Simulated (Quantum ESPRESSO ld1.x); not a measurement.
The numbers below are computed, except where a source is named.
Initial-state core-level shifts of the lawrencium ion Lr+ when its valence configuration changes from [Rn] 5f14 7s2. Level of theory: scalar-relativistic Kohn-Sham, PBE, spin-unpolarised, spherical densities, point nucleus (ld1.x of Quantum ESPRESSO 7.5). Shifts are changes of the shell-averaged eigenvalues in eV (positive: less bound).

valence                    3s       3p       4p       4f
5f14 7p2               -3.771   -3.770   -3.778   -3.775
5f13 6d1 7s2           -7.029   -7.033   -6.954   -6.995
5f13.5 7s2 7p0.5       -5.162   -5.164   -5.129   -5.147
5f12.5 6d1 7s2 7p0.5  -12.343  -12.348  -12.213  -12.277
5f13 6d2 7s1           -5.677   -5.682   -5.606   -5.648
5f14 7s1.5 7p0.5       -0.983   -0.983   -0.984   -0.984
5f14 7s1 7p1           -1.938   -1.938   -1.941   -1.940
5f12.5 7s2 7p1.5      -15.886  -15.889  -15.748  -15.810
5f14 6d1 7s1           +1.133   +1.132   +1.132   +1.131

Timing: 10 timed runs behind this needed 0.81 to 1.5 s of wall time each (median 1.1 s), on one thread (processor not recorded).
